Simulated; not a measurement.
The structure below was handed to an optimiser as a first guess. H6O3Si3 (intended: SMILES O1[SiH2]O[SiH2]O[SiH2]1), bond Si3-H10 stretched by 0.5 A.

```xyz
12

Si     1.5770    -0.1529     0.4653
O      0.2860     0.3666     1.4809
Si    -0.8312     1.2059     0.4656
O     -0.8843     0.5721    -1.1403
Si    -0.5789    -1.1185    -1.0107
O      1.0665    -1.4212    -0.5877
H      2.6716    -0.6521     1.3099
H      2.0986     0.9725    -0.3288
H     -0.4489     2.6244     0.4044
H     -2.6296     1.0857     1.2615
H     -0.8567    -1.7500    -2.3086
H     -1.4699    -1.7324    -0.0116
```
Charge 0, spin multiplicity 1.

Task: Describe the outcome of relaxing it with PBE0/def2-TZVP, restricted.

Result: After 16 energy evaluations the energy has fallen by 53.2 kcal/mol and the intended bonds are there. Against the start: Newly counted as bonds: Si3–H10 (1.97 → 1.48 Å). The end point (D3h): minimum.

Final geometry:
```xyz
12

Si     1.6562    -0.1072     0.4897
O      0.5980     1.0704     0.9194
Si    -0.9805     1.3167     0.5471
O     -1.4664     0.0957    -0.4349
Si    -0.6757    -1.2094    -1.0369
O      0.8684    -1.1661    -0.4845
H      2.1257    -0.8122     1.7032
H      2.7864     0.4949    -0.2519
H     -1.1216     2.6058    -0.1656
H     -1.7862     1.2989     1.7882
H     -0.6705    -1.1416    -2.5151
H     -1.3336    -2.4457    -0.5589
```

Bonds are judged by distance (1.2 times the sum of covalent radii, 1.32 for bridging hydrogen, 1.5 where pieces are held stiffly; atoms across a flat four-ring of two O, N, S or halogen bridges, and doubly bridged s-block atoms, are not joined).
